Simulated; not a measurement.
Nudged elastic band run: FGaH3NS

The input (input.yaml):

```yaml
crystal:
  periodic: [false, false, false]
  atoms:
    - { symbol: "N", position_ang: [0.598784, 1.149371, 0.072811] }
    - { symbol: Ga, position_ang: [0.259237, -0.636641, 0.166372] }
    - { symbol: F, position_ang: [1.613994, -1.648691, 0.687794] }
    - { symbol: S, position_ang: [-1.673554, -1.662432, -0.11942] }
    - { symbol: H, position_ang: [-0.00297, 1.767918, -0.474529] }
    - { symbol: H, position_ang: [1.574976, 1.454267, 0.03363] }
    - { symbol: H, position_ang: [-2.309167, -0.491891, -0.412359] }
basis:
  gaussian: { orbitals: def2-SVP }
hamiltonian:
  xc: pbe
  dispersion: d4
neb:
  order_check: false
  images: 9
  f_tol: 0.03
  max_iterations: 60
  final_atoms:
    - { symbol: "N", position_ang: [0.6687308, 1.08879135, -0.24433901] }
    - { symbol: Ga, position_ang: [0.26002066, -0.63629175, 0.17155481] }
    - { symbol: F, position_ang: [1.62418943, -1.65725621, 0.64696934] }
    - { symbol: S, position_ang: [-1.69474288, -1.64225976, -0.02116269] }
    - { symbol: H, position_ang: [1.55978, 1.46541541, 0.08918304] }
    - { symbol: H, position_ang: [-0.05667485, 1.80889846, -0.24412321] }
    - { symbol: H, position_ang: [-2.30000315, -0.49539649, -0.44378328] }
  initial_path:
    images:
      - { positions_ang: [[0.598784, 1.149371, 0.072811], [0.259237, -0.636641, 0.166372], [1.613994, -1.648691, 0.687794], [-1.673554, -1.662432, -0.11942], [-0.00297, 1.767918, -0.474529], [1.574976, 1.454267, 0.03363], [-2.309167, -0.491891, -0.412359]] }
      - { positions_ang: [[0.62386324, 1.14676527, -0.04595652], [0.34043533, -0.58920314, 0.17038288], [1.44139196, -1.62291842, 0.64030714], [-1.60222793, -1.66661469, -0.07309089], [0.28647319, 1.70136208, -0.33429828], [1.22551343, 1.46980157, 0.00397975], [-2.25414923, -0.50729165, -0.40702508]] }
      - { positions_ang: [[0.64894249, 1.14415953, -0.16472404], [0.42163367, -0.54176529, 0.17439377], [1.26878992, -1.59714585, 0.59282027], [-1.53090186, -1.67079738, -0.02676178], [0.57591638, 1.63480615, -0.19406756], [0.87605086, 1.48533614, -0.02567049], [-2.19913145, -0.52269231, -0.40169116]] }
      - { positions_ang: [[0.67402173, 1.1415538, -0.28349156], [0.502832, -0.49432743, 0.17840465], [1.09618788, -1.57137327, 0.54533341], [-1.45957579, -1.67498008, 0.01956733], [0.86535958, 1.56825023, -0.05383684], [0.52658829, 1.50087072, -0.05532074], [-2.14411368, -0.53809296, -0.39635725]] }
      - { positions_ang: [[0.69910097, 1.13894806, -0.40225907], [0.58403033, -0.44688958, 0.18241553], [0.92358584, -1.54560069, 0.49784654], [-1.38824972, -1.67916277, 0.06589644], [1.15480277, 1.5016943, 0.08639388], [0.17712572, 1.51640529, -0.08497099], [-2.0890959, -0.55349362, -0.39102333]] }
      - { positions_ang: [[0.72418021, 1.13634233, -0.52102659], [0.66522866, -0.39945172, 0.18642642], [0.7509838, -1.51982811, 0.45035968], [-1.31692365, -1.68334546, 0.11222555], [1.44424596, 1.43513838, 0.2266246], [-0.17233685, 1.53193986, -0.11462124], [-2.03407813, -0.56889427, -0.38568941]] }
      - { positions_ang: [[0.71309033, 1.12683213, -0.46568908], [0.58418706, -0.44681973, 0.1834521], [0.92562492, -1.54731373, 0.48968161], [-1.3924875, -1.67512832, 0.0855479], [1.46735277, 1.44119379, 0.19913629], [-0.14920445, 1.58733158, -0.14052163], [-2.08726313, -0.55419472, -0.39730819]] }
      - { positions_ang: [[0.70200045, 1.11732194, -0.41035156], [0.50314546, -0.49418774, 0.18047778], [1.10026605, -1.57479935, 0.52900354], [-1.46805134, -1.66691118, 0.05887025], [1.49045957, 1.44724919, 0.17164798], [-0.12607205, 1.6427233, -0.16642203], [-2.14044814, -0.53949516, -0.40892696]] }
      - { positions_ang: [[0.69091056, 1.10781174, -0.35501404], [0.42210386, -0.54155574, 0.17750345], [1.27490718, -1.60228497, 0.56832547], [-1.54361519, -1.65869404, 0.0321926], [1.51356638, 1.4533046, 0.14415967], [-0.10293965, 1.69811502, -0.19232242], [-2.19363314, -0.52479561, -0.42054573]] }
      - { positions_ang: [[0.67982068, 1.09830154, -0.29967653], [0.34106226, -0.58892375, 0.17452913], [1.4495483, -1.62977059, 0.60764741], [-1.61917904, -1.6504769, 0.00551495], [1.53667319, 1.45936, 0.11667136], [-0.07980725, 1.75350674, -0.21822282], [-2.24681815, -0.51009605, -0.43216451]] }
      - { positions_ang: [[0.6687308, 1.08879135, -0.24433901], [0.26002066, -0.63629175, 0.17155481], [1.62418943, -1.65725621, 0.64696934], [-1.69474288, -1.64225976, -0.02116269], [1.55978, 1.46541541, 0.08918304], [-0.05667485, 1.80889846, -0.24412321], [-2.30000315, -0.49539649, -0.44378328]] }
```

Run as:

```bash
$ dft run input.yaml --threads 2 --pin off --max-ram 3072MiB --backend cpu --events-out ev --progress --plain --runs-dir out
```

Output, in part (warnings, iteration lines, the closing report on the highest movable image, with atoms numbered from 0):

```
NEB end point (image 0): max|allowed force component| = 1.431e-2 eV/Å (the criterion of neb.relax_end_points is 1.000e-2)
NEB end point (image 10): max|allowed force component| = 7.735e-3 eV/Å (the criterion of neb.relax_end_points is 1.000e-2)
NEB iter   1: max|band force component| = 3.621e2 eV/Å  barrier→ = 75.3279 eV  barrier← = 75.3279 eV  Δτ_max = 0.1999 Å  (309 SCF iters)
NEB iter   2: max|band force component| = 2.578e2 eV/Å  barrier→ = 62.1156 eV  barrier← = 62.1157 eV  Δτ_max = 0.1956 Å  (301 SCF iters)
NEB iter   3: max|band force component| = 1.083e2 eV/Å  barrier→ = 24.1889 eV  barrier← = 24.1890 eV  Δτ_max = 0.2000 Å  (287 SCF iters)
NEB iter   4: max|band force component| = 5.247e1 eV/Å  barrier→ = 13.5048 eV  barrier← = 13.5049 eV  Δτ_max = 0.2000 Å  (303 SCF iters)
NEB iter   5: max|band force component| = 2.021e1 eV/Å  barrier→ = 6.7760 eV  barrier← = 6.7760 eV  Δτ_max = 0.2000 Å  (289 SCF iters)
NEB iter   6: max|band force component| = 1.293e1 eV/Å  barrier→ = 4.4277 eV  barrier← = 4.4278 eV  Δτ_max = 0.1964 Å  (285 SCF iters)
NEB iter   7: max|band force component| = 6.917e0 eV/Å  barrier→ = 3.0068 eV  barrier← = 3.0069 eV  Δτ_max = 0.1955 Å  (289 SCF iters)
NEB iter   8: max|band force component| = 4.762e0 eV/Å  barrier→ = 2.2631 eV  barrier← = 2.2631 eV  Δτ_max = 0.1947 Å  (277 SCF iters)
NEB iter   9: max|band force component| = 4.068e0 eV/Å  barrier→ = 1.2543 eV  barrier← = 1.2543 eV  Δτ_max = 0.1023 Å  (281 SCF iters)
NEB iter  10: max|band force component| = 2.942e0 eV/Å  barrier→ = 0.7964 eV  barrier← = 0.7964 eV  Δτ_max = 0.1022 Å  (265 SCF iters)
NEB iter  11: max|band force component| = 2.790e0 eV/Å  barrier→ = 0.3885 eV  barrier← = 0.3885 eV  Δτ_max = 0.1007 Å  (264 SCF iters)
NEB iter  12: max|band force component| = 1.640e0 eV/Å  barrier→ = 0.2117 eV  barrier← = 0.2117 eV  Δτ_max = 0.1008 Å  (257 SCF iters)
NEB iter  13: max|band force component| = 5.024e-1 eV/Å  barrier→ = 0.1917 eV  barrier← = 0.1918 eV  Δτ_max = 0.1178 Å  (258 SCF iters)
NEB iter  14: max|band force component| = 4.753e-1 eV/Å  barrier→ = 0.1937 eV  barrier← = 0.1937 eV  CI = image 5  Δτ_max = 0.1849 Å  (261 SCF iters)
NEB iter  15: max|band force component| = 4.422e-1 eV/Å  barrier→ = 0.1938 eV  barrier← = 0.1938 eV  CI = image 5  Δτ_max = 0.1077 Å  (262 SCF iters)
NEB iter  16: max|band force component| = 2.816e-1 eV/Å  barrier→ = 0.1937 eV  barrier← = 0.1937 eV  CI = image 5  Δτ_max = 0.0247 Å  (258 SCF iters)
NEB iter  17: max|band force component| = 1.394e-1 eV/Å  barrier→ = 0.1936 eV  barrier← = 0.1937 eV  CI = image 5  Δτ_max = 0.0408 Å  (248 SCF iters)
NEB iter  18: max|band force component| = 1.355e-1 eV/Å  barrier→ = 0.1936 eV  barrier← = 0.1937 eV  CI = image 5  Δτ_max = 0.0072 Å  (223 SCF iters)
NEB iter  19: max|band force component| = 6.883e-2 eV/Å  barrier→ = 0.1936 eV  barrier← = 0.1937 eV  CI = image 5  Δτ_max = 0.0177 Å  (224 SCF iters)
NEB iter  20: max|band force component| = 3.917e-2 eV/Å  barrier→ = 0.1936 eV  barrier← = 0.1937 eV  CI = image 5  Δτ_max = 0.0118 Å  (212 SCF iters)
NEB iter  21: max|band force component| = 2.508e-2 eV/Å  barrier→ = 0.1936 eV  barrier← = 0.1937 eV  CI = image 5  Δτ_max = 0.0000 Å  (455 SCF iters)
Total energy: -67441.38835623 eV, -2478.4253086764 hartree
Atom 0 at     0.413855     1.233220    -0.140845 Å, force    -0.000279     0.000373     0.000554 eV/Å
Atom 1 at     0.185637    -0.582621     0.206014 Å, force     0.000053    -0.000162    -0.001086 eV/Å
Atom 2 at     1.459007    -1.559276     0.969458 Å, force    -0.000378     0.000033     0.000270 eV/Å
Atom 3 at    -1.647956    -1.696870    -0.281486 Å, force    -0.000036    -0.000460     0.000112 eV/Å
Atom 4 at     1.240798     1.374674    -0.740148 Å, force     0.000110    -0.000120     0.000113 eV/Å
Atom 5 at     0.631984     1.732694     0.734351 Å, force     0.000171     0.000170    -0.000295 eV/Å
Atom 6 at    -2.222025    -0.569919    -0.793045 Å, force     0.000359     0.000166     0.000332 eV/Å
Dipole moment:    -0.032840     0.489864    -0.132615 e Å
```

The forces met the threshold. A vibrational analysis at the climbing image gives one clearly imaginary mode, 234i cm⁻¹: a first-order saddle point.

Final band (atoms are numbered from 1 in the order of the input):

| image | path coordinate (Å) | energy (eV) | dihedral H5–N1–Ga2–F3 (°) |
| --- | --- | --- | --- |
| 0 | 0.00 | 0.000 | 161 |
| 1 | 0.36 | 0.015 | 144 |
| 2 | 0.71 | 0.061 | 123 |
| 3 | 1.07 | 0.123 | 101 |
| 4 | 1.43 | 0.174 | 79 |
| 5 | 1.79 | 0.194 | 57 |
| 6 | 2.15 | 0.174 | 38 |
| 7 | 2.51 | 0.123 | 20 |
| 8 | 2.86 | 0.060 | 4 |
| 9 | 3.22 | 0.014 | -9 |
| 10 | 3.58 | 0.000 | -19 |

The run took 2.3 min on 2 threads of INTEL(R) XEON(R) PLATINUM 8581C CPU @ 2.30GHz (Emerald Rapids), on a shared host, peak memory 0.16 GiB.
